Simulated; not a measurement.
Consider the redistribution: `C[S][SbH][CH3]` + `OB(O)CF` → `[CH3][SbH][OH]` + `CSB(O)CF`.

Computed with an electronic-structure code on PBE0-D4/def2-TZVP structures; ΔE is electronic, products minus reactants. CCSD(T)/CBS adds triple-zeta CCSD(T) − MP2 to the extrapolated MP2 energy (def2 sets, frozen cores). Functionals use def2-TZVPP. def2 core potentials past Kr. For Sb outer-core shells are correlated without core-valence functions, which leaves a few kJ/mol of doubt a bond. Each species was taken in one conformer, which may not be the lowest.

`C[S][SbH][CH3]`:

Z-matrix (Å, degrees):
```
C
S 1 1.814
H 1 1.090 2 111.8
H 1 1.090 2 111.5 3 -123.4
H 1 1.091 2 106.4 3 118.3
Sb 2 2.419 1 100.1 3 66.1
C 6 2.157 2 97.4 1 -113.0
H 6 1.711 2 92.5 1 153.4
H 7 1.090 6 108.7 2 77.6
H 7 1.092 6 109.3 2 -163.2
H 7 1.088 6 109.9 2 -42.4
```

`OB(O)CF`:

```xyz
9

O     0.932    1.212   -0.315
B    -0.072    0.349   -0.011
O    -1.363    0.702    0.263
C     0.232   -1.201    0.042
F     1.552   -1.508   -0.239
H     0.694    2.142   -0.334
H    -1.560    1.641    0.234
H    -0.010   -1.601    1.034
H    -0.405   -1.736   -0.673
```

`[CH3][SbH][OH]`:

```xyz
8

C    -0.514    1.070    0.104
Sb   -0.236   -0.982    0.654
O     0.729   -1.409   -1.018
H    -0.652    1.681    0.997
H    -1.391    1.162   -0.537
H     0.373    1.400   -0.435
H     1.187   -0.629    1.553
H     0.505   -2.293   -1.317
```

`CSB(O)CF`:

Z-matrix (Å, degrees):
```
C
S 1 1.809
H 1 1.089 2 106.7
H 1 1.089 2 111.3 3 118.4
H 1 1.089 2 111.3 3 -118.4
B 2 1.811 1 104.2 3 179.7
C 6 1.579 2 121.6 1 -0.1
O 6 1.353 2 119.8 1 179.9
F 7 1.383 6 112.7 2 179.8
H 7 1.098 6 110.8 2 58.6
H 7 1.098 6 110.8 2 -59.1
H 8 0.961 6 114.8 2 -0.0
```

Q: Is it downhill or uphill in electronic energy at CCSD(T)/CBS, and by how much? (Best estimate.)

A: The calculation gave: Uphill: ΔE = +0.99 eV.

Q: What do these levels give: r2SCAN-D4, r2SCAN, PBE0, MP2/def2-TZVPP, SCS-MP2/def2-TZVPP, HF/CBS(def2)? (Estimate.)

A: the program gave: r2SCAN-D4 0.95, r2SCAN 0.95, PBE0 1.02, MP2/def2-TZVPP 1.01, SCS-MP2/def2-TZVPP 1.00, HF/CBS(def2) 1.14 eV.

Largest T1 diagnostic among the species: 0.013.

From PBE to PBE0 (25 % exact exchange), in def2-TZVPP and without D4, ΔE moves by +0.08 eV. In def2-TZVPP, CCSD(T) changes the Hartree–Fock value by −0.17 eV (the triples alone add −0.03 eV) and MP2 changes it by −0.15 eV.

Wall-clock times of runs on species here (8 to 12 atoms): PBE0-D4/def2-TZVPP single point (4 runs), 2.6 to 4.4 s each on 2 to 4 threads; r2SCAN-D4/def2-TZVPP single point (4 runs), 3.8 to 7 s each on 2 to 4 threads; PBE0-D4/def2-TZVP relaxation (4 runs), 29 to 45 s each on 2 to 4 threads; PBE0-D4/def2-TZVP vibrational analysis (2 runs), 84 s to 2.3 min each on 2 threads; CCSD(T)/def2-TZVPP single point (4 runs), 76 s to 7 min each on 2 to 4 threads. They ran on various AMD EPYC and Arm Neoverse processors. The hosts were shared with other jobs. The program was a development build.
